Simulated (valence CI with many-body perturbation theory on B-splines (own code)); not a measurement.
## Pa⁴¹⁺: M1 decay

Method: valence CI with perturbative core correlation (CI+MBPT): four valence electrons over a frozen Dirac-Fock core [Kr] 4d10, a basis of 7 s, 7 p, 7 d, 7 f, 4 g, 2 h functions for each j, with the one-electron correlation potential Σ1 (screened to all orders), the two-electron term Σ2, the three-electron term Σ3, Breit, model QED; selected single and double excitations, second order for the rest, scaled by the run's own slope (own B-spline code, finite nucleus).

The last digits are not significant, and no measured levels were compared; by estimate large intervals hold to a few tenths of a per cent, small ones and those within an open d or f shell to about a per cent. Excitations out of the core, of the other parity, are not computed and may begin above about 241 eV (a cautious bound); beyond it only levels of the ground parity were kept, without lifetimes.

Lines 51 to 100 of 120 in falling wavelength, among levels below 17.684 Ry, chosen from the decays that carry over 1 % of a level's rate. Wavelengths and rates use the calculated energies. S is in atomic units (e²a₀⁴ for E2 and M2, e²a₀⁶ for E3), for M1 in squared Bohr magnetons. Weak lines are less certain than strong ones. Lines between different terms over intervals too small for the method are left out, as are lines whose strength nearly cancels. Where a level lies close to another of its J and parity, the split of strength between their lines is uncertain.

Levels are named by their leading jj configuration (3d3/2^4 stands for four electrons in 3d with j = 3/2), which in mixed levels can hold well under half, so a name can repeat and another be missing. Letters in brackets count levels of one name in rising energy.

| λ vac (Å) | Upper | Lower | Type | A (s⁻¹) | S (a.u.) |
| --- | --- | --- | --- | --- | --- |
| 1080 | (4f5/2^2 4f7/2^2) J=3 [a] | (4f5/2^3 4f7/2) J=3 [b] | M1 | 1.38e+03 | 4.50e-01 |
| 1065 | (4f5/2^2 4f7/2^2) J=4 [a] | (4f5/2^3 4f7/2) J=3 [a] | M1 | 8.96e+03 | 3.62e+00 |
| 1065 | (4f5/2^2 4f7/2^2) J=2 [a] | (4f5/2^3 4f7/2) J=2 [a] | M1 | 2.39e+03 | 5.36e-01 |
| 1062 | (4f5/2^2 4f7/2^2) J=5 [c] | (4f5/2^3 4f7/2) J=5 [b] | M1 | 7.17e+03 | 3.50e+00 |
| 1058 | (4f5/2^2 4f7/2^2) J=2 [b] | (4f5/2^3 4f7/2) J=3 [b] | M1 | 2.29e+03 | 5.04e-01 |
| 1054 | (4f5/2^2 4f7/2^2) J=1 [a] | (4f5/2^3 4f7/2) J=2 [b] | M1 | 1.24e+04 | 1.61e+00 |
| 1033 | (4f5/2^2 4f7/2^2) J=2 [a] | (4f5/2^3 4f7/2) J=3 [a] | M1 | 5.30e+03 | 1.08e+00 |
| 1024 | (4f5/2^2 4f7/2^2) J=3 [a] | (4f5/2^3 4f7/2) J=2 [a] | M1 | 2.03e+04 | 5.66e+00 |
| 1024 | (4f5/2^2 4f7/2^2) J=3 [b] | (4f5/2^3 4f7/2) J=3 [b] | M1 | 1.05e+03 | 2.91e-01 |
| 1019 | (4f5/2^3 4f7/2) J=2 [b] | (4f5/2^4) J=2 | M1 | 3.79e+03 | 7.44e-01 |
| 1017 | (4f5/2^3 4f7/2) J=6 [b] | (4f5/2^3 4f7/2) J=7 | M1 | 6.98e+02 | 3.54e-01 |
| 1013 | (4f5/2^2 4f7/2^2) J=6 [b] | (4f5/2^3 4f7/2) J=5 [b] | M1 | 7.15e+03 | 3.59e+00 |
| 1004 | (4f5/2^2 4f7/2^2) J=2 [b] | (4f5/2^3 4f7/2) J=2 [a] | M1 | 8.64e+02 | 1.62e-01 |
| 994.3 | (4f5/2^2 4f7/2^2) J=3 [a] | (4f5/2^3 4f7/2) J=3 [a] | M1 | 6.77e+03 | 1.73e+00 |
| 980.5 | (4f5/2^3 4f7/2) J=4 [c] | (4f5/2^3 4f7/2) J=4 [a] | M1 | 1.38e+03 | 4.33e-01 |
| 976.1 | (4f5/2^2 4f7/2^2) J=2 [b] | (4f5/2^3 4f7/2) J=3 [a] | M1 | 3.02e+03 | 5.20e-01 |
| 973.5 | (4f5/2^2 4f7/2^2) J=3 [b] | (4f5/2^3 4f7/2) J=2 [a] | M1 | 1.03e+03 | 2.47e-01 |
| 969.8 | (4f5/2^3 4f7/2) J=4 [b] | (4f5/2^3 4f7/2) J=5 [a] | M1 | 3.79e+02 | 1.15e-01 |
| 946.8 | (4f5/2^2 4f7/2^2) J=3 [b] | (4f5/2^3 4f7/2) J=3 [a] | M1 | 4.55e+03 | 1.00e+00 |
| 946.1 | (4f5/2^2 4f7/2^2) J=2 [c] | (4f5/2^3 4f7/2) J=2 [b] | M1 | 9.23e+03 | 1.45e+00 |
| 926.6 | (4f5/2^2 4f7/2^2) J=6 [a] | (4f5/2^3 4f7/2) J=5 [a] | M1 | 3.95e+04 | 1.51e+01 |
| 919.7 | (4f5/2^3 4f7/2) J=4 [a] | (4f5/2^4) J=4 | M1 | 1.93e+04 | 5.02e+00 |
| 917.1 | (4f5/2^2 4f7/2^2) J=2 [a] | (4f5/2^3 4f7/2) J=1 [a] | M1 | 7.54e+03 | 1.08e+00 |
| 916.3 | (4f5/2^3 4f7/2) J=6 [b] | (4f5/2^3 4f7/2) J=6 [a] | M1 | 9.29e+02 | 3.44e-01 |
| 907.6 | (4f5/2^2 4f7/2^2) J=5 [a] | (4f5/2^3 4f7/2) J=6 [a] | M1 | 1.42e+03 | 4.33e-01 |
| 885.6 | (4f5/2^2 4f7/2^2) J=2 [c] | (4f5/2^3 4f7/2) J=3 [b] | M1 | 4.98e+03 | 6.41e-01 |
| 883.1 | (4f5/2^2 4f7/2^2) J=4 [a] | (4f5/2^3 4f7/2) J=4 [a] | M1 | 2.68e+04 | 6.16e+00 |
| 881.0 | (4f5/2^2 4f7/2^2) J=9 | (4f5/2^3 4f7/2) J=8 | M1 | 1.63e+04 | 7.87e+00 |
| 871.9 | (4f5/2^2 4f7/2^2) J=2 [b] | (4f5/2^3 4f7/2) J=1 [a] | M1 | 1.68e+04 | 2.06e+00 |
| 871.2 | (4f5/2^2 4f7/2^2) J=4 [b] | (4f5/2^3 4f7/2) J=3 [b] | M1 | 3.43e+03 | 7.56e-01 |
| 869.8 | (4f5/2^2 4f7/2^2) J=2 [d] | (4f5/2^3 4f7/2) J=2 [b] | M1 | 3.62e+03 | 4.41e-01 |
| 865.3 | (4f5/2^2 4f7/2^2) J=5 [a] | (4f5/2^3 4f7/2) J=4 [a] | M1 | 7.86e+03 | 2.08e+00 |
| 864.0 | (4f5/2^2 4f7/2^2) J=5 [b] | (4f5/2^3 4f7/2) J=6 [a] | M1 | 5.88e+02 | 1.55e-01 |
| 847.8 | (4f5/2^2 4f7/2^2) J=2 [c] | (4f5/2^3 4f7/2) J=2 [a] | M1 | 7.04e+03 | 7.96e-01 |
| 833.7 | (4f5/2^2 4f7/2^2) J=3 [a] | (4f5/2^3 4f7/2) J=4 [a] | M1 | 3.62e+02 | 5.45e-02 |
| 827.5 | (4f5/2^2 4f7/2^2) J=2 [c] | (4f5/2^3 4f7/2) J=3 [a] | M1 | 2.63e+02 | 2.76e-02 |
| 825.6 | (4f5/2^2 4f7/2^2) J=5 [b] | (4f5/2^3 4f7/2) J=4 [a] | M1 | 1.38e+04 | 3.17e+00 |
| 819.7 | (4f5/2^2 4f7/2^2) J=8 [b] | (4f5/2^3 4f7/2) J=7 | M1 | 8.38e+03 | 2.91e+00 |
| 818.4 | (4f5/2^2 4f7/2^2) J=2 [d] | (4f5/2^3 4f7/2) J=3 [b] | M1 | 7.81e+03 | 7.93e-01 |
| 817.8 | (4f5/2^2 4f7/2^2) J=1 [a] | (4f5/2^3 4f7/2) J=1 [a] | M1 | 1.32e+04 | 8.05e-01 |
| 814.9 | (4f5/2^2 4f7/2^2) J=4 [b] | (4f5/2^3 4f7/2) J=3 [a] | M1 | 8.41e+03 | 1.52e+00 |
| 800.1 | (4f5/2^2 4f7/2^2) J=3 [b] | (4f5/2^3 4f7/2) J=4 [a] | M1 | 1.23e+03 | 1.63e-01 |
| 786.0 | (4f5/2^2 4f7/2^2) J=2 [d] | (4f5/2^3 4f7/2) J=2 [a] | M1 | 1.13e+04 | 1.01e+00 |
| 780.6 | (4f5/2^3 4f7/2) J=3 [a] | (4f5/2^4) J=4 | M1 | 5.80e+03 | 7.17e-01 |
| 768.5 | (4f5/2^2 4f7/2^2) J=2 [d] | (4f5/2^3 4f7/2) J=3 [a] | M1 | 9.10e+03 | 7.66e-01 |
| 762.6 | (4f5/2^3 4f7/2) J=4 [c] | (4f5/2^3 4f7/2) J=5 [a] | M1 | 3.63e+02 | 5.37e-02 |
| 751.4 | (4f5/2^2 4f7/2^2) J=2 [c] | (4f5/2^3 4f7/2) J=1 [a] | M1 | 5.89e+02 | 4.63e-02 |
| 735.1 | (4f5/2^3 4f7/2) J=3 [b] | (4f5/2^4) J=4 | M1 | 2.00e+03 | 2.07e-01 |
| 728.2 | (4f5/2^2 4f7/2^2) J=0 [a] | (4f5/2^3 4f7/2) J=1 [a] | M1 | 7.88e+03 | 1.13e-01 |
| 714.5 | (4f5/2^2 4f7/2^2) J=5 [c] | (4f5/2^3 4f7/2) J=6 [a] | M1 | 7.89e+03 | 1.17e+00 |

Time and hardware: the run behind this needed 3.8 min (wall time) on one thread of Intel Xeon at 2.3 GHz. The host was shared with other jobs, which can slow a run.
